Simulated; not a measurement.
Values are calculated unless marked as measured or tabulated.
All-electron atom: Bh+ in [Rn] 5f14 6d4 7s2.

Level of theory: scalar-relativistic Kohn-Sham, Slater X-alpha with alpha = 0.759, spin-unpolarised, spherical densities, point nucleus (a radial shooting solver on a logarithmic mesh with Libxc functionals).

Energy parts (hartree):
| part | energy |
|---|---|
| total | -41620.5973 |
| kinetic | 53707.8206 |
| electron-nucleus | -109659.6662 |
| Hartree | 15009.7294 |
| exchange | -678.4812 |

Orbitals (lengths in bohr, moments of r in powers of bohr; r(90%) holds 90 % of the orbital's charge):
orbital  occ.  eigenvalue (hartree)       <r^4>      <r^2>  r(90%)   <1/r>
1s          2             -6279.429   8.164e-08  0.0001632  0.0201   169.7
2s          2             -1251.603  0.00001026   0.002391  0.0704   39.96
2p          6             -965.3026  0.00001158   0.002394  0.0725   29.48
3s          2             -331.3027   0.0003635    0.01547   0.171   14.36
3p          6             -254.4714   0.0005102    0.01805   0.187   11.51
3d         10             -204.2559   0.0004056    0.01530   0.177   10.45
4s          2             -92.29637    0.006868    0.06944   0.354   6.281
4p          6             -67.41716     0.01072    0.08613   0.397   5.198
4d         10             -48.27807     0.01303    0.09278   0.418   4.669
4f         14             -29.82074     0.01226    0.08505   0.414   4.323
5s          2             -22.96784      0.1035     0.2729   0.695   2.953
5p          6             -14.79773      0.1856     0.3625   0.805   2.441
5d         10              -7.98493      0.3336     0.4748   0.935   2.071
6s          2              -4.00996       2.093      1.215    1.47   1.295
6p          6              -1.97830       5.633      1.952    1.89  0.9891
5f         14              -1.73572       1.151     0.7998    1.26   1.587
7s          2              -0.55086       93.73      7.924    3.84  0.4748
6d          4              -0.48161       39.48      4.755    3.08  0.6343

The highest occupied level is 6d at -13.105 eV. For comparison, the ionisation energy in NIST's Atomic Spectra Database is 17.5 eV (semi-empirical). In exact Kohn-Sham theory the highest level is minus the ionisation energy, but local and semilocal functionals leave it too shallow, through self-interaction and a potential that decays too fast; potentials with the right tail come closer.

Beside tabulated values, note that spin-unpolarised runs miss the spin-polarisation part of the exchange energy of open shells, and scalar-relativistic runs lack spin-orbit coupling.

Cost: the calculation behind this needed 0.16 s (wall time) on one thread (processor not recorded).
